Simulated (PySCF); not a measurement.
MgAt: frontier orbitals

PBE0 at R = 2.714 Å; basis Mg def2-SVPD, At def2-SVPD with ECP60; scalar-relativistic core potentials; PySCF 2.14. State: ²Σ⁺ (doublet), unpaired electrons σ ↑. Only the outer orbitals are listed, counted within each symmetry, core potentials removing the inner ones.

```json
{"spin": "α", "orbital": "7σ", "occ.": "1", "ε (eV)": "-20.24", "on Mg (%)": "3", "main shells (%)": "97 At s"}
{"spin": "α", "orbital": "8σ", "occ.": "1", "ε (eV)": "-8.59", "on Mg (%)": "36", "main shells (%)": "64 At p, 33 Mg s"}
{"spin": "α", "orbital": "4π", "occ.": "1", "ε (eV)": "-6.91", "on Mg (%)": "5", "main shells (%)": "95 At p"}
{"spin": "α", "orbital": "4π", "occ.": "1", "ε (eV)": "-6.91", "on Mg (%)": "5", "main shells (%)": "95 At p"}
{"spin": "α", "orbital": "9σ", "occ.": "1", "ε (eV)": "-5.68", "on Mg (%)": "82", "main shells (%)": "61 Mg s, 21 Mg p, 18 At p"}
{"spin": "α", "orbital": "5π", "occ.": "0", "ε (eV)": "-1.38", "on Mg (%)": "100", "main shells (%)": "98 Mg p"}
{"spin": "α", "orbital": "5π", "occ.": "0", "ε (eV)": "-1.38", "on Mg (%)": "100", "main shells (%)": "98 Mg p"}
{"spin": "β", "orbital": "7σ", "occ.": "1", "ε (eV)": "-20.11", "on Mg (%)": "3", "main shells (%)": "97 At s"}
{"spin": "β", "orbital": "8σ", "occ.": "1", "ε (eV)": "-8.22", "on Mg (%)": "30", "main shells (%)": "69 At p, 24 Mg s"}
{"spin": "β", "orbital": "4π", "occ.": "1", "ε (eV)": "-6.87", "on Mg (%)": "5", "main shells (%)": "95 At p"}
{"spin": "β", "orbital": "4π", "occ.": "1", "ε (eV)": "-6.87", "on Mg (%)": "5", "main shells (%)": "95 At p"}
{"spin": "β", "orbital": "9σ", "occ.": "0", "ε (eV)": "-3.05", "on Mg (%)": "90", "main shells (%)": "81 Mg s, 11 At p, 8 Mg p"}
{"spin": "β", "orbital": "5π", "occ.": "0", "ε (eV)": "-0.60", "on Mg (%)": "97", "main shells (%)": "97 Mg p"}
{"spin": "β", "orbital": "5π", "occ.": "0", "ε (eV)": "-0.60", "on Mg (%)": "97", "main shells (%)": "97 Mg p"}
```

Q: Which are the highest filled and the lowest empty level, where do they sit, and how wide is the gap?

A: Highest filled α 9σ at -5.68 eV (in %: 61 Mg s, 21 Mg p, 18 At p); lowest empty β 9σ at -3.05 eV (in %: 81 Mg s, 11 At p, 8 Mg p); the gap at PBE0 is 2.63 eV.

- bond order (Mayer): 1.05
- ⟨S²⟩: 0.752
- charge on Mg (Mulliken, basis-dependent): 0.25
- charge on Mg (Löwdin, basis-dependent): 0.15
- dipole moment (positive dipole means Mg(−)At(+)): -3.21 D
- polarisability along the bond: 122.3 bohr³
- polarisability across the bond: 87.9 bohr³

These are scalar-relativistic numbers at best; spin–orbit coupling would shift them, the dissociation energy most. The state was picked by a PBE0 search and need not be the measured ground state.
